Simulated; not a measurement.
Reactions of `[SiH3]O[SiH2]O[SiH3]`.

Isolated molecules relaxed with PBE0-D4/def2-TZVP; ΔE leaves out vibrations. CCSD(T)/CBS adds triple-zeta CCSD(T) − MP2 to the extrapolated MP2 energy (def2 sets, frozen cores). This one scheme is used for every species. DFT in def2-TZVPP. One conformer a species, not always the lowest.

```json
{"reaction": "`[SiH3]O[SiH2]O[SiH3]` + `BS` → `[SiH3]O[SiH2]BS` + `O[SiH3]`", "CCSD(T)/CBS(def2) (kJ/mol)": "139"}
{"reaction": "`[SiH3]O[SiH2]O[SiH3]` + `C=O` → `O=C[SiH2]O[SiH3]` + `O[SiH3]`", "CCSD(T)/CBS(def2) (kJ/mol)": "?"}
{"reaction": "`[SiH3]O[SiH2]O[SiH3]` + `C=CC(C)C` → `C=C[SiH2]O[SiH3]` + `CC(C)O[SiH3]`", "CCSD(T)/CBS(def2) (kJ/mol)": "167"}
{"reaction": "`[SiH3]O[SiH2]O[SiH3]` + `FCCCS` → `FC[SiH2]O[SiH3]` + `[SiH3]OCCS`", "CCSD(T)/CBS(def2) (kJ/mol)": "206"}
{"reaction": "`[SiH3]O[SiH2]O[SiH3]` + H₂S → `[SiH3]O[SiH2]S` + `O[SiH3]`", "CCSD(T)/CBS(def2) (kJ/mol)": "63"}
```

Problem. Fill in the missing values. (An estimate is asked.)

Solution. The program gave: `[SiH3]O[SiH2]O[SiH3]` + `C=O` → `O=C[SiH2]O[SiH3]` + `O[SiH3]`: +142.6 kJ/mol.

Largest T1 diagnostic: 0.015, for `C=O`.

Wall-clock times of runs on species here (3 to 15 atoms): PBE0-D4/def2-TZVPP single point (14 runs), 0.25 to 6 s each; CCSD(T)/def2-TZVPP single point (14 runs), 0.3 s to 17 min each. They ran on 2 to 4 threads of various AMD EPYC, Arm Neoverse and Intel Xeon processors (where recorded). Some hosts were shared, and the program was a development build.
